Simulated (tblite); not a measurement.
Compound: C8H9N.
Numbering: `[CH3:1][C@H:2]1[CH:3]=[CH:4][CH2:5][CH:6]=[C:7]1[C:8]#[N:9]` (hydrogens: H10, H11, H12 on C1; H13 on C2; H14 on C3; H15 on C4; H16, H17 on C5; H18 on C6)

Computed with GFN2-xTB (tblite), gas phase: Langevin dynamics at 400 K from the optimised GFN2-xTB geometry, time step 0.5 fs, friction 0.01 fs⁻¹, 2000 steps. The instantaneous temperature is 2·E(kin)/(3Nk) with all 3N coordinates.

```csv
t (fs),T (K),E(pot) above start (eV),C1–C2 (Å),C2–C3 (Å),C3=C4 (Å),C4–C5 (Å),C5–C6 (Å),C1–H10 (Å)
0,339,0.000,1.537,1.500,1.321,1.497,1.490,1.088
25,252,0.535,1.556,1.448,1.350,1.520,1.537,1.092
50,257,0.453,1.560,1.533,1.294,1.528,1.493,1.080
75,230,0.595,1.574,1.543,1.299,1.516,1.412,1.089
100,242,0.607,1.523,1.472,1.365,1.492,1.439,1.083
125,264,0.559,1.549,1.519,1.327,1.540,1.491,1.091
150,286,0.518,1.526,1.464,1.291,1.500,1.473,1.105
175,258,0.617,1.577,1.494,1.365,1.511,1.481,1.111
200,264,0.638,1.546,1.522,1.342,1.559,1.456,1.154
225,267,0.894,1.507,1.537,1.297,1.549,1.460,1.077
250,303,0.858,1.560,1.486,1.318,1.507,1.486,1.040
275,367,0.787,1.599,1.529,1.331,1.532,1.470,1.104
300,425,0.873,1.612,1.453,1.334,1.537,1.499,1.119
325,405,0.940,1.509,1.461,1.338,1.482,1.503,1.038
350,469,0.776,1.551,1.540,1.335,1.480,1.474,1.063
375,332,0.828,1.499,1.522,1.295,1.522,1.495,1.159
400,414,0.584,1.586,1.497,1.316,1.499,1.528,1.085
425,272,0.824,1.528,1.473,1.315,1.480,1.559,1.011
450,372,0.585,1.521,1.515,1.335,1.532,1.525,1.125
475,323,0.722,1.559,1.514,1.308,1.484,1.455,1.171
500,318,0.488,1.563,1.467,1.309,1.523,1.456,1.096
525,374,0.580,1.513,1.541,1.327,1.517,1.527,1.053
550,257,0.748,1.496,1.531,1.333,1.451,1.514,1.121
575,380,0.778,1.546,1.521,1.300,1.524,1.483,1.138
600,361,0.953,1.608,1.559,1.326,1.561,1.462,1.049
625,506,0.614,1.576,1.474,1.343,1.546,1.441,1.061
650,387,0.839,1.503,1.442,1.306,1.544,1.452,1.121
675,333,0.634,1.544,1.556,1.319,1.520,1.485,1.093
700,355,0.817,1.511,1.502,1.360,1.495,1.519,1.053
725,274,0.743,1.594,1.473,1.336,1.481,1.501,1.139
750,354,0.734,1.610,1.547,1.286,1.504,1.507,1.123
775,370,0.776,1.523,1.536,1.309,1.509,1.500,1.071
800,447,0.588,1.507,1.482,1.343,1.477,1.483,1.037
825,375,0.972,1.587,1.523,1.349,1.519,1.467,1.095
850,490,0.821,1.588,1.490,1.295,1.531,1.463,1.133
875,357,1.121,1.580,1.537,1.316,1.470,1.524,1.119
900,386,1.336,1.486,1.595,1.370,1.462,1.511,1.073
925,501,0.945,1.536,1.562,1.354,1.527,1.518,1.081
950,337,1.034,1.569,1.520,1.304,1.500,1.493,1.115
975,388,0.810,1.585,1.481,1.303,1.543,1.421,1.082
1000,329,0.907,1.543,1.524,1.354,1.585,1.429,1.086
```

Task: From 500 fs on, how do temperature and potential energy compare with equipartition?

Result: The mean temperature of these 21 frames is 375 K against the target 400 K, and the mean potential energy 0.82 eV against 48 × kT/2 = 0.83 eV for 48 classical harmonic modes. For 18 atoms in a canonical ensemble the temperature itself scatters by T·√(2/(3N)) = 77 K; here its standard deviation is 64 K. The whole run lasts only 10 friction times of 100 fs, so these averages carry a wide statistical error.

Task: What are the kinetic and total energies of the listed frame with the highest potential energy?

Result: The one at 900 fs, 1.336 eV above the start. Its kinetic energy is 3NkT/2 = 0.897 eV at 386 K, so the sum is 2.23 eV; over the listed frames the sum runs from 0.79 to 2.23 eV, since the thermostat adds and removes energy.

Task: How much do the listed bonds fluctuate from 500 fs on?

Result: 
```json
{"bond": "C1–C2", "at the start (Å)": "1.537", "mean (Å)": "1.551", "standard deviation (Å)": "0.038"}
{"bond": "C2–C3", "at the start (Å)": "1.500", "mean (Å)": "1.517", "standard deviation (Å)": "0.037"}
{"bond": "C3=C4", "at the start (Å)": "1.321", "mean (Å)": "1.326", "standard deviation (Å)": "0.023"}
{"bond": "C4–C5", "at the start (Å)": "1.497", "mean (Å)": "1.514", "standard deviation (Å)": "0.033"}
{"bond": "C5–C6", "at the start (Å)": "1.490", "mean (Å)": "1.484", "standard deviation (Å)": "0.031"}
{"bond": "C1–H10", "at the start (Å)": "1.088", "mean (Å)": "1.092", "standard deviation (Å)": "0.031"}
```

The motion is classical and holds no zero-point motion.

The cost below is that of the whole dynamics run. Hardware: Arm Neoverse V2, one thread, no GPU, shared host. Cost: 11 s wall, 0.18 GiB resident at most.
